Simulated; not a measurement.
1,2-elimination

Start structure (C2H7BOS, singlet), relaxed at PBE0-D4/def2-TZVP:

```csv
atom,x (Å),y (Å),z (Å)
B1,-0.2512,0.2101,0.7524
O2,0.3014,1.0531,-0.1553
C3,0.7065,0.6020,-1.4309
S4,-0.7293,0.9121,2.3573
H5,-0.3389,2.1707,2.0957
C6,-0.4948,-1.3175,0.4891
H7,1.1102,1.4585,-1.9705
H8,-0.1369,0.1943,-1.9955
H9,1.4827,-0.1647,-1.3538
H10,-1.1507,-1.4617,-0.3765
H11,-0.9451,-1.8321,1.3385
H12,0.4462,-1.8246,0.2496
```

The step: C₂H₇BOS ([CH3][O][B]([CH3])[SH]) → CH₃BS ([CH3][B][S]) + CH₄O ([CH3][OH]) (still joined by a long B–O bond); bonds formed: O2–H5; bonds broken: S4–H5; bonds weakened to dative contacts: B1–O2. Basis: def2-TZVPP and def2-QZVPP; cores frozen in the correlated methods. Extrapolation: Hartree–Fock as exp(−7.88 √X), correlation as X^−2.97. Energies below are by CCSD(T) at an estimated basis limit (MP2 extrapolated from triple and quadruple zeta, plus CCSD(T) − MP2 in triple zeta).

Problem. What are the electronic barrier and the energy of the step, from the start structure to the end structure? (An estimate is asked for; the value comes from the calculation.)

Solution. Computed: Barrier 1.825 eV; step energy 1.543 eV (uphill); reverse barrier, their difference, 0.281 eV. Barrier and step energy count from the start structure, the reverse barrier from the end structure.

The saddle point: One imaginary mode of 1183i cm⁻¹.
```json
{"pair": "O2–H5", "start (Å)": "2.59", "saddle (Å)": "1.16", "end (Å)": "0.98"}
{"pair": "B1–O2", "start (Å)": "1.36", "saddle (Å)": "1.51", "end (Å)": "1.61"}
{"pair": "S4–H5", "start (Å)": "1.34", "saddle (Å)": "1.76", "end (Å)": "2.35"}
```

Zero-point energy (harmonic, PBE0-D4): ZPE is 2.549 eV at the start and 2.474 eV at the saddle, so the barrier goes from 1.825 to 1.750 eV.

No T1 diagnostic of these runs exceeds 0.015.

Labels in which every atom is bracketed show which atoms are joined, not bond orders.

For scale, one of the runs: CCSD(T)/def2-TZVPP, 264 basis functions, launched by `dft run in.yaml --threads 8 --pin off --events-out ev --progress --plain --max-ram 19148MiB`. Time: 76 s of wall clock on 8 CPU threads of an Arm Neoverse V2; the host was shared. Peak host memory: 6.6 GiB.
